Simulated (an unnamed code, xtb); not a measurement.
One start relaxed at several levels (xtb for GFN2-xTB, else the unnamed code in def2-TZVP; the unnamed code runs restricted): Ge2H10Si2 (intended: SMILES [SiH3][SiH]([GeH3])[GeH3]), every atom displaced at random, sigma 0.10 A.

```xyz
14

Si    -1.9890    -0.0657     0.0619
Si    -0.0600     0.2846     0.5461
Ge     1.1753    -1.4130     1.0259
Ge     0.8690     1.3311    -1.2781
H     -2.8040    -0.6780     0.9561
H     -2.1704    -0.9798    -0.9899
H     -2.9701     0.9901    -0.4507
H     -0.2126     1.2211     1.5229
H      0.4452    -2.1993     2.2990
H      1.1491    -2.2766    -0.1291
H      2.6820    -1.0866     1.4201
H      2.5296     1.7454    -0.9341
H      0.2811     2.6404    -1.6864
H      1.0747     0.4863    -2.3636
```
Charge 0, spin multiplicity 1.

Bonds are judged by distance (1.2 times the sum of covalent radii, 1.32 for bridging hydrogen, 1.5 where pieces are held stiffly; atoms across a flat four-ring of two O, N, S or halogen bridges, and doubly bridged s-block atoms, are not joined).

| level | first stationary point | lowering from it (kcal/mol) | final structure | point group | Ge–Si bonds (Å) | Si–Si bonds (Å) | Ge–H bonds (Å) | lowest mode (cm⁻¹) | rough cost (core-s, shared machine) |
|---|---|---|---|---|---|---|---|---|---|
| GFN2-xTB | minimum | 0.0 | same bonds | Cs | 2.352 | 2.331 | 1.502 to 1.503 | 22 | - |
| PBE | minimum | 0.0 | same bonds | Cs | 2.396 | 2.347 | 1.548 to 1.549 | 64 | 600 |
| PBE0 | minimum | 0.0 | same bonds | Cs | 2.384 | 2.339 | 1.538 to 1.539 | 66 | 1000 |

GFN2-xTB: Another start of this set ends 19.4 kcal/mol lower at this level ([SiH3][GeH]([SiH3])[GeH3]; Cs).
PBE: Another start of this set ends 5.32 kcal/mol lower at this level ([SiH3][GeH]([SiH3])[GeH3]; Cs).
PBE0: Another start of this set ends 5.63 kcal/mol lower at this level ([SiH3][GeH]([SiH3])[GeH3]; Cs).
